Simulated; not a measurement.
Consider the formal exchange of groups at the Al–C bond: `C[C](=O)[AlH][GaH2]` + `C[SiH3]` → `C[SiH2][AlH][GaH2]` + `CC=O`.

Calculated with an electronic-structure code (gas phase, PBE0-D4/def2-TZVP geometries, no zero-point term in ΔE). CCSD(T)/CBS is the MP2 limit (def2-TZVPP, def2-QZVPP) plus CCSD(T) − MP2 in def2-TZVPP, frozen cores. This one scheme is used for every species. Functionals use def2-TZVPP. HSE06 is defined as in plane-wave codes. For Ga outer-core shells are correlated without core-valence functions, which leaves a few kJ/mol of doubt a bond. Scalar relativity is left out up to krypton. One conformer a species, not always the lowest. Close contacts that the SMILES don't draw, and that count in the energies: Ga···O 2.19 Å in `C[C](=O)[AlH][GaH2]`.

```
        level  ΔE (kJ/mol)  difference from CCSD(T)/CBS
    revPBE-D4         -6.5                        -13.9
    r2SCAN-D4          3.7                         -3.7
       B97M-V          4.1                         -3.3
   r2SCAN0-D4          1.7                         -5.7
 CAM-B3LYP-D4          9.1                          1.7
       revPBE        -17.8                        -25.2
         BLYP         -4.7                        -12.1
        HSE06         -8.7                        -16.1
HF/def2-QZVPP         -7.2                        -14.6
MP2/CBS(def2)         12.1                          4.7
  CCSD(T)/CBS          7.4                            0
```

Largest T1 diagnostic among the species: 0.016.

Leaving LDA and LC-ωPBE aside and taking each functional with its dispersion term where it has one, the values, not all of them listed here, spread over 21.5 kJ/mol, from revPBE-D4 to ωB97M-V. LDA lies +21.5 kJ/mol from PBE without D4. From BLYP to BHLYP (50 % exact exchange), in def2-TZVPP and without D4, ΔE moves by +5.1 kJ/mol.

CCSD(T)/CBS has its own doubt, a few kJ/mol and more with outer-core shells, so smaller differences from it don't rank the levels.

Wall times of runs on species here (7 to 12 atoms): revPBE-D4/def2-TZVPP single point (4 runs), 0.65 to 2.2 s each; PBE0-D4/def2-TZVPP single point (4 runs), 0.7 to 3.5 s each; r2SCAN-D4/def2-TZVPP single point (4 runs), 1.4 to 6 s each; B97M-V/def2-TZVPP single point (4 runs), 2.5 to 12 s each; MP2/def2-QZVPP single point (2 runs), 25 to 28 s each; PBE0-D4/def2-TZVP vibrational analysis (4 runs), 18 s to 3.3 min each. They ran on 4 threads of various AMD EPYC and Arm Neoverse processors. The hosts were shared with other jobs. The program was a development build.
